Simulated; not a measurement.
Reactions of C$_{2}$H$_{5}$NSiZn, SMILES `[SiH3]C1N=[C]1[ZnH]`.

Isolated molecules relaxed with PBE0-D4/def2-TZVP; ΔE leaves out vibrations. CCSD(T)/CBS adds triple-zeta CCSD(T) − MP2 to the extrapolated MP2 energy (def2 sets, frozen cores). This one scheme is used for every species. DFT in def2-TZVPP. Scalar relativity is left out up to krypton. Each species was taken in one conformer, which may not be the lowest.

```csv
reaction,r2SCAN-D4 (kcal/mol),HF/CBS(def2) (kcal/mol),ωB97X-V (kcal/mol),CCSD/CBS(def2) (kcal/mol),CCSD(T)/CBS(def2) (kcal/mol)
`[SiH3]C1N=[C]1[ZnH]` + `C[SiH2]O` → `C[SiH2][O][ZnH]` + `[SiH3]C1C=N1`,-11.9,-14.7,-11.8,-12.9,-12.4
`[SiH3]C1N=[C]1[ZnH]` + `N=CO` → `O/C=[N]/[ZnH]` + `[SiH3]C1C=N1`,-0.8,0.1,0.0,-0.2,-0.3
`[SiH3]C1N=[C]1[ZnH]` + `C[SiH2]O` → `O[SiH2][CH2][ZnH]` + `[SiH3]C1C=N1`,4.3,7.7,5.0,4.6,4.3
`[SiH3]C1N=[C]1[ZnH]` + `OCF` → `FC[O][ZnH]` + `[SiH3]C1C=N1`,-10.0,-11.0,-9.4,-9.7,-9.5
`[SiH3]C1N=[C]1[ZnH]` + `CSC` → `CS[CH2][ZnH]` + `[SiH3]C1C=N1`,10.6,14.8,11.8,11.0,10.6
```

Largest T1 diagnostic: 0.017, for `O/C=[N]/[ZnH]`.

Wall times of runs on species here: PBE0-D4/def2-TZVP vibrational analysis (8 runs), 23 s to 2.3 min each. They ran on 2 to 4 threads of various AMD EPYC, Arm Neoverse and Intel Xeon processors (where recorded), plus one NVIDIA H100 GPU for one of the runs. Some shared hosts and GPUs; development build.
